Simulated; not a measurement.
trans-Cu(NH3)2(malonaldehydate)2 (C6H12CuN2O4). The state is a doublet with charge 0. Geometry PBE-D4/def2-SVP.

```xyz
25

Cu    0.001    0.001    0.000
N    -0.764    1.376    1.704
H    -1.286    2.206    1.392
H     0.020    1.718    2.275
H    -1.388    0.855    2.333
N     0.762   -1.377   -1.703
H     1.292   -2.201   -1.391
H     1.376   -0.856   -2.343
H    -0.025   -1.728   -2.264
O    -0.656   -1.642    1.015
C     0.116   -2.375    1.699
C     1.487   -2.182    1.981
C     2.228   -1.051    1.572
O     1.846   -0.074    0.865
H    -0.348   -3.293    2.146
H     1.995   -2.933    2.604
H     3.292   -1.013    1.927
O     0.657    1.643   -1.015
C    -0.115    2.376   -1.699
C    -1.485    2.183   -1.982
C    -2.227    1.052   -1.573
O    -1.844    0.075   -0.866
H     0.349    3.294   -2.146
H    -1.993    2.934   -2.604
H    -3.290    1.013   -1.928
```

Single mean-field runs in def2-TZVP are fitted with def2-universal-jkfit. No other spin state of charge 0 was run.

Question: Estimate the α-spin orbital energies around the gap (eV) with PBE-D4/def2-SVP, r2SCAN-D4/def2-TZVP, PBE0-D4/def2-SVP, PBE0-D4/def2-TZVP, ωB97M-V/def2-TZVP.

Answer: 
```
orbital  PBE-D4/def2-SVP  r2SCAN-D4/def2-TZVP  PBE0-D4/def2-SVP  PBE0-D4/def2-TZVP  ωB97M-V/def2-TZVP
 HOMO−5            -5.71                -6.57             -8.19              -8.37             -10.84
 HOMO−4            -5.61                -6.14             -7.18              -7.35              -9.73
 HOMO−3            -5.18                -5.60             -6.70              -6.85              -9.35
 HOMO−2            -4.91                -5.41             -6.42              -6.54              -8.89
 HOMO−1            -4.33                -5.01             -6.26              -6.42              -8.52
   HOMO            -4.09                -4.87             -6.16              -6.32              -8.42
   LUMO            -1.72                -1.87             -0.83              -1.08               1.02
 LUMO+1            -1.70                -1.81             -0.77              -0.99               1.13
 LUMO+2             0.16                 0.37              0.97               0.52               1.73
 LUMO+3             0.83                 0.95              1.77               1.10               2.53
 LUMO+4             1.47                 1.63              2.37               1.84               3.30
 LUMO+5             1.52                 1.71              2.45               1.93               3.46
 β HOMO            -3.73                -4.31             -6.11              -6.27              -8.37
 β LUMO            -3.33                -3.33             -1.94              -1.97               0.28
```

Wall-clock times with 25 atoms in the input: PBE-D4/def2-SVP single point, 2.8 s; PBE0-D4/def2-SVP single point, 3.8 s; r2SCAN-D4/def2-TZVP single point, 7 s; PBE0-D4/def2-TZVP single point, 7.5 s; wB97M-V/def2-TZVP single point, 11 s. They ran on one NVIDIA H100 GPU, with 2 threads of AMD EPYC 7R13. Launch command: `dft run in.yaml --threads 2 --pin off --events-out ev --progress --plain --max-ram 22528MiB --backend cuda --devices 0, --max-vram 18GiB`. This isn't a like-for-like benchmark. The hosts and some GPUs were shared, and the program was a development build.
